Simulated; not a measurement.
`C[Se][InH][F]` → `[CH2]` (triplet) + `[F][InH][SeH]` at 400 K and 1 bar (formal loss of a carbene).

Calculated with an electronic-structure code (gas phase, PBE0-D4/def2-TZVP geometries, no zero-point term in ΔE). CBS: MP2 limit from def2 TZ/QZ plus the TZ coupled-cluster correction, frozen cores. This one scheme is used for every species. Triplets are unrestricted, without spin–orbit coupling. def2 core potentials past Kr. For In, Se outer-core shells are correlated without core-valence functions, which leaves a few kJ/mol of doubt a bond. Scalar relativity is left out up to krypton. One conformer a species, not always the lowest.

| species | CCSD(T)/CBS energy (Eh) | H − E (kJ/mol) | S (J/(mol·K)) |
| --- | --- | --- | --- |
| `C[Se][InH][F]` | -2730.82981 | 152.9 | 401.3 |
| `[CH2]` (triplet) | -39.09499 | 59.0 | 205.7 |
| `[F][InH][SeH]` | -2691.57127 | 66.5 | 354.5 |

H − E and S are ideal-gas, rigid-rotor, harmonic terms from PBE0-D4/def2-TZVP, for one conformer and one mirror image of each species, with the whole ground term of open shells counted as degenerate. 1 Eh = 2625.50 kJ/mol, R = 8.31446 J/(mol·K).

By hand: ΔE, ΔH, ΔS and ΔG.

ΔE = (-39.09499) + (-2691.57127) − (-2730.82981) = 0.16355 Eh = 429.4 kJ/mol. Δ(H − E) = 59.0 + 66.5 − 152.9 = -27.4, so ΔH = 402.0 kJ/mol. ΔS = 205.7 + 354.5 − 401.3 = 158.9 J/(mol·K). ΔG = 402.0 − 400 × (158.9)/1000 = 338.4 kJ/mol.

By hand: the equilibrium constant, and the temperature at which ΔG would vanish if ΔH and ΔS stayed fixed.

log₁₀ K = −ΔG/(RT ln 10) = -44.2. ΔG = 0 at ΔH/ΔS = 2530 K, far beyond where these terms or the molecules hold.

The number of gas molecules changes by +1, which sets the sign of ΔS. A doubt of 5 kJ/mol in ΔE shifts log₁₀ K by 0.7 here. Other conformers and mirror images would add mixing entropy, several J/(mol·K) or more a flexible species. Modes under 60 cm⁻¹, often nearly free rotors, make the harmonic entropy too high. A triplet takes part, so the spin changes. These are equilibria of isolated gas molecules and say nothing of rates. Largest T1 diagnostic: 0.014 (customary marks: 0.02 for closed shells, 0.045 for open ones).

Wall-clock times of runs on species here (3 to 8 atoms): PBE0-D4/def2-TZVP relaxation (3 runs), 2.4 s to 2.2 min each; PBE0-D4/def2-TZVP vibrational analysis (3 runs), 1.9 s to 2.2 min each. They ran on 2 to 4 threads of AMD EPYC 7R13 or Arm Neoverse V1. The hosts were shared, and the program was a development build.
